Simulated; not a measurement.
Fm3+, 97 electrons, occupied as [Rn] 5f10.5 6f0.5 (fractional occupations, a model configuration). Method: non-relativistic Kohn-Sham, Wu-Cohen GGA, spin-polarised, spherical densities, point nucleus; open shells are filled with parallel spins first (spin-orbit coupling, left out, can overturn this in heavy ions); relativity is left out, which matters for an element this heavy; computed with a radial shooting solver on a logarithmic mesh with Libxc functionals.

Unscreened Slater integrals over Kohn-Sham orbitals (cm^-1). They are taken over the spin-up orbitals.

\begin{tabular}{lr}
integral & value \\ \hline
F0(6f,6f) & 43858 \\
F2(6f,6f) & 23807 \\
F4(6f,6f) & 15822 \\
F6(6f,6f) & 11680 \\
F0(6f,5f) & 56413 \\
F2(6f,5f) & 6642.7 \\
F4(6f,5f) & 2268.3 \\
F6(6f,5f) & 1308.8 \\
G0(6f,5f) & 1404.6 \\
G2(6f,5f) & 1565.9 \\
G4(6f,5f) & 1222.7 \\
G6(6f,5f) & 960.23 \\
F0(6f,6p) & 55126 \\
F2(6f,6p) & 13058 \\
G2(6f,6p) & 3996.9 \\
G4(6f,6p) & 2831.4 \\
F0(6f,6s) & 55414 \\
G3(6f,6s) & 2009.0 \\
F0(5f,5f) & 204920 \\
F2(5f,5f) & 103230 \\
F4(5f,5f) & 68011 \\
F6(5f,5f) & 50179 \\
F0(5f,6p) & 143480 \\
F2(5f,6p) & 56739 \\
G2(5f,6p) & 28725 \\
G4(5f,6p) & 22473 \\
F0(5f,6s) & 154890 \\
G3(5f,6s) & 31973 \\
F0(6p,6p) & 122130 \\
F2(6p,6p) & 67321 \\
F0(6p,6s) & 127930 \\
G1(6p,6s) & 88661 \\
F0(6s,6s) & 134950 \\
\end{tabular}

Derived for the open shells (J is the average intra-shell exchange parameter used in DFT+U). 5f: F4/F2 = 0.659, F6/F2 = 0.486, J = (286 F2 + 195 F4 + 250 F6)/6435 = 8598 cm^-1. 6f: F4/F2 = 0.665, F6/F2 = 0.491, J = (286 F2 + 195 F4 + 250 F6)/6435 = 1991 cm^-1.

Time and hardware: the run behind this took 0.38 s (wall time) on one thread (processor not recorded).
